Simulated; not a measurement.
`[SiH3][N]([SiH3])[Zn][Cl]` → `[SiH3][N][SiH3]`• + `[Cl][Zn]`• at 700 K and 1 bar (homolysis of the N–Zn bond).

Gas-phase electronic energies from the program, PBE0-D4/def2-TZVP geometries. CBS: MP2 limit from def2 TZ/QZ plus the TZ coupled-cluster correction, frozen cores. Open shells (•) are unrestricted, without spin–orbit coupling. Scalar relativity is left out up to krypton. One conformer a species, not always the lowest.

```
                    species  CCSD(T)/CBS energy (Eh)  H − E (kJ/mol)  S (J/(mol·K))
`[SiH3][N]([SiH3])[Zn][Cl]`              -2874.73810           245.2          551.8
         `[SiH3][N][SiH3]`•               -636.41612           207.8          446.8
                `[Cl][Zn]`•              -2238.17054            26.5          275.8
```

H − E and S are ideal-gas, rigid-rotor, harmonic terms from PBE0-D4/def2-TZVP, for one conformer and one mirror image of each species, with the whole ground term of open shells counted as degenerate. 1 Eh = 2625.50 kJ/mol, R = 8.31446 J/(mol·K).

Problem. By hand: ΔE, ΔH, ΔS and ΔG.

Solution. ΔE = (-636.41612) + (-2238.17054) − (-2874.73810) = 0.15144 Eh = 397.6 kJ/mol. Δ(H − E) = 207.8 + 26.5 − 245.2 = -10.9, so ΔH = 386.7 kJ/mol. ΔS = 446.8 + 275.8 − 551.8 = 170.8 J/(mol·K). ΔG = 386.7 − 700 × (170.8)/1000 = 267.1 kJ/mol.

Problem. By hand: the equilibrium constant, and the temperature at which ΔG would vanish if ΔH and ΔS stayed fixed.

Solution. log₁₀ K = −ΔG/(RT ln 10) = -19.9. ΔG = 0 at ΔH/ΔS = 2264 K.

The number of gas molecules changes by +1, which sets the sign of ΔS. A doubt of 5 kJ/mol in ΔE shifts log₁₀ K by 0.4 here. Other conformers and mirror images would add mixing entropy, several J/(mol·K) or more a flexible species. Modes under 60 cm⁻¹, often nearly free rotors, make the harmonic entropy too high. These are equilibria of isolated gas molecules and say nothing of rates. Largest T1 diagnostic: 0.018 (customary marks: 0.02 for closed shells, 0.045 for open ones).

Wall times of runs on species here (2 to 11 atoms): PBE0-D4/def2-TZVP relaxation (3 runs), 13 to 76 s each; PBE0-D4/def2-TZVP vibrational analysis (3 runs), 34 s to 3.1 min each. They ran on 2 to 4 threads of Intel Xeon Platinum 8375C (where recorded). Some hosts were shared, and the program was a development build.
